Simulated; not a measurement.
Rn4+, configuration [Xe] 4f14 5d10 6s1.5 6p2 6d0.5 (fractional occupations, a model configuration).

All-electron calculation, scalar-relativistic Kohn-Sham, PBEsol, spin-polarised, spherical densities, point nucleus; open shells are filled with parallel spins first (spin-orbit coupling, left out, can overturn this in heavy ions). Program: a radial shooting solver on a logarithmic mesh with Libxc functionals.

Energy parts (eV):
part                       energy
total                  -640725.54
kinetic                 735318.10
electron-nucleus      -1604583.35
Hartree                 239752.84
exchange-correlation    -11213.12

Orbitals (lengths in bohr, moments of r in powers of bohr; <r^-3> diverges for s and p1/2):
| orbital | occ. | eigenvalue (eV) | <1/r> | <r> | <r^-3> |
|---|---|---|---|---|---|
| 1s up | 1 | -98666.66 | 109.5 | 0.01503 | - |
| 1s down | 1 | -98666.57 | 109.5 | 0.01503 | - |
| 2s up | 1 | -18004.82 | 25.74 | 0.06323 | - |
| 2s down | 1 | -18004.76 | 25.74 | 0.06323 | - |
| 2p up | 3 | -15269.33 | 22.18 | 0.05801 | 35850 |
| 2p down | 3 | -15269.27 | 22.18 | 0.05801 | 35850 |
| 3s up | 1 | -4450.372 | 9.523 | 0.1631 | - |
| 3s down | 1 | -4450.314 | 9.523 | 0.1631 | - |
| 3p up | 3 | -3677.282 | 8.504 | 0.1660 | 8471 |
| 3p down | 3 | -3677.219 | 8.504 | 0.1660 | 8471 |
| 3d up | 5 | -2938.066 | 7.948 | 0.1506 | 994.8 |
| 3d down | 5 | -2938.004 | 7.948 | 0.1506 | 994.8 |
| 4s up | 1 | -1095.722 | 4.126 | 0.3566 | - |
| 4s down | 1 | -1095.626 | 4.126 | 0.3566 | - |
| 4p up | 3 | -842.6921 | 3.679 | 0.3818 | 2143 |
| 4p down | 3 | -842.5891 | 3.679 | 0.3817 | 2143 |
| 4d up | 5 | -565.2755 | 3.317 | 0.3988 | 225.5 |
| 4d down | 5 | -565.1598 | 3.318 | 0.3988 | 225.5 |
| 4f up | 7 | -262.8404 | 2.952 | 0.4071 | 48.01 |
| 4f down | 7 | -262.7145 | 2.952 | 0.4070 | 48.02 |
| 5s up | 1 | -247.5009 | 1.794 | 0.7679 | - |
| 5s down | 1 | -247.2336 | 1.795 | 0.7678 | - |
| 5p up | 3 | -173.4768 | 1.546 | 0.8694 | 448.7 |
| 5p down | 3 | -173.1742 | 1.548 | 0.8682 | 449.4 |
| 5d up | 5 | -91.6642 | 1.230 | 1.067 | 35.06 |
| 5d down | 5 | -91.0350 | 1.239 | 1.058 | 35.56 |
| 6s up | 1 | -64.5088 | 0.7464 | 1.737 | - |
| 6s down | 0.5 | -62.0059 | 0.7570 | 1.722 | - |
| 6p up | 2 | -47.1465 | 0.6191 | 2.064 | 74.43 |
| 6p down | 0 | -44.2833 | 0.6212 | 2.065 | 75.62 |
| 6d up | 0.5 | -28.5098 | 0.4630 | 2.755 | 5.230 |
| 6d down | 0 | -25.9913 | 0.4497 | 2.817 | 4.777 |

The highest occupied level is 6d up at -28.510 eV. The configuration is held as typed, so some empty levels lie below it. Summed over all electrons, <r^2> = 44.41 bohr^2, which gives a Langevin (diamagnetic) susceptibility term of -35.2 x 10^-6 cm^3/mol. Spin moment in Bohr magnetons: 3.

Cost: the run behind this took 0.34 s (wall time) on one thread (processor not recorded).
